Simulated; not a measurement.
A set of 12 reactions (ligand exchange), with CCSD(T)/CBS values in kJ/mol:

| reaction | ΔE |
| --- | --- |
| `O=C[SiH2][SiH2][AlH2]` + `C[SiH](O)F` → `C[SiH](F)[O][AlH2]` + `O=C[SiH2][SiH3]` | -152.0 |
| `[CH3][In]([NH2])[TeH]` + H–F → `[CH3][In]([F])[TeH]` + NH₃ | -56.8 |
| `C[SiH2]CBr` + `O[AsH2]` → `C[SiH2][AsH]O` + `CBr` | -27.8 |
| `N[SiH2]C=O` + H–F → `O=C[SiH2]F` + NH₃ | -76.1 |
| `[OH][Ga]([SH])[Cl]` + H₂S → `[OH][Ga]([SH])[SH]` + HCl | 28.4 |
| `Cl[SiH2][ZnH]` + `FCS` → `FCS[SiH2]Cl` + `[ZnH2]` | -38.7 |
| `O[Si@H](Cl)C[Si@@H](O)F` + `N[SiH3]` → `O[SiH](F)N[SiH3]` + `C[SiH](O)Cl` | -62.4 |
| `[SiH3]Br` + `C[SiH](N)[AlH2]` → `C[SiH]([AlH2])N[SiH3]` + HBr | 17.0 |
| `[AlH2][SH]` + `C=CCO` → `C=CC[O][AlH2]` + H₂S | -15.5 |
| `[OH][GeH]([OH])[GeH3]` + `BNC=C` → `B[N]([GeH3])C=C` + `[OH][GeH2][OH]` | 26.7 |
| `CC(=N)O[SiH2]O` + `[NH2][AlH2]` → `O[SiH2][NH][AlH2]` + `CC(=N)O` | 42.3 |
| `CC(C)[SiH](F)F` + HBr → `F[SiH](F)Br` + `CCC` | -96.7 |

Calculated with an electronic-structure code (gas phase, PBE0-D4/def2-TZVP geometries, no zero-point term in ΔE). CBS: MP2 limit from def2 TZ/QZ plus the TZ coupled-cluster correction, frozen cores. This one scheme is used for every species. DFT in def2-TZVPP. B3LYP here is the variant with VWN-RPA as its local correlation; programs differ in this. def2 core potentials past Kr. For As, Br, Ga, Ge, In, Te outer-core shells are correlated without core-valence functions, which leaves a few kJ/mol of doubt a bond. Scalar relativity is left out up to krypton. One conformer a species, not always the lowest. Close contacts that the SMILES don't draw, and that count in the energies: H···Al 2.00 Å in `C[SiH]([AlH2])N[SiH3]`.

(1) Give the mean, mean absolute and largest difference (level minus CCSD(T)/CBS, kJ/mol) for: PBE-D4, r2SCAN-D4, PBE0-D4, B3LYP-D4, ωB97X-V, B2PLYP, PBE, B3LYP, MP2/def2-TZVPP, CCSD(T)/def2-TZVPP, HF/def2-QZVPP, MP2/def2-QZVPP, MP2/CBS(def2), CCSD/CBS(def2). (Best estimate.)

The largest T1 diagnostic in the set is 0.016, for `[ZnH2]` (customary mark 0.02).

CCSD(T)/CBS is a level of theory with its own doubt, and the functionals carry their triple-zeta basis error, so these figures describe this set and don't rank the functionals.

## Answers

(1) The program gave:
```json
{"level": "PBE-D4", "mean": "3.6", "mean absolute": "8.5", "largest": "26.6"}
{"level": "r2SCAN-D4", "mean": "-0.5", "mean absolute": "4.6", "largest": "-15.7"}
{"level": "PBE0-D4", "mean": "3.2", "mean absolute": "6.3", "largest": "18.8"}
{"level": "B3LYP-D4", "mean": "-1.0", "mean absolute": "4.2", "largest": "-13.6"}
{"level": "ωB97X-V", "mean": "0.0", "mean absolute": "2.8", "largest": "-11.8"}
{"level": "B2PLYP", "mean": "-1.6", "mean absolute": "4.8", "largest": "-11.7"}
{"level": "PBE", "mean": "3.9", "mean absolute": "9.3", "largest": "26.3"}
{"level": "B3LYP", "mean": "-0.5", "mean absolute": "7.9", "largest": "-19.5"}
{"level": "MP2/def2-TZVPP", "mean": "-1.7", "mean absolute": "3.3", "largest": "-9.5"}
{"level": "CCSD(T)/def2-TZVPP", "mean": "-0.3", "mean absolute": "1.9", "largest": "4.9"}
{"level": "HF/def2-QZVPP", "mean": "-4.1", "mean absolute": "12.3", "largest": "-26.6"}
{"level": "MP2/def2-QZVPP", "mean": "-1.8", "mean absolute": "3.1", "largest": "-8.8"}
{"level": "MP2/CBS(def2)", "mean": "-1.4", "mean absolute": "3.1", "largest": "-8.5"}
{"level": "CCSD/CBS(def2)", "mean": "-0.1", "mean absolute": "2.0", "largest": "-3.9"}
```

Wall-clock times of runs on species here (2 to 15 atoms): PBE-D4/def2-TZVPP single point (44 runs), 0.2 to 9.5 s each on 2 to 4 threads, plus one NVIDIA H100 GPU for 5 of the runs; B3LYP-D4/def2-TZVPP single point (44 runs), 0.25 to 15 s each on 2 to 4 threads, plus one NVIDIA H100 GPU for 5 of the runs; wB97X-V/def2-TZVPP single point (44 runs), 0.4 to 18 s each on 2 to 4 threads, plus one NVIDIA H100 GPU for 5 of the runs; CCSD(T)/def2-QZVPP single point (10 runs), 0.75 to 89 s each on 2 to 4 threads, plus one NVIDIA H100 GPU for one of the runs; PBE0-D4/def2-TZVP relaxation (44 runs), 0.6 s to 2.9 min each on 2 to 4 threads, plus one NVIDIA H100 GPU for 7 of the runs; PBE0-D4/def2-TZVP vibrational analysis (31 runs), 1.2 s to 2.8 min each on 2 to 4 threads, plus one NVIDIA H100 GPU for 2 of the runs. They ran on various AMD EPYC, Arm Neoverse and Intel Xeon processors (where recorded). Some hosts and some GPUs were shared, so the times are rough. The program was a development build.
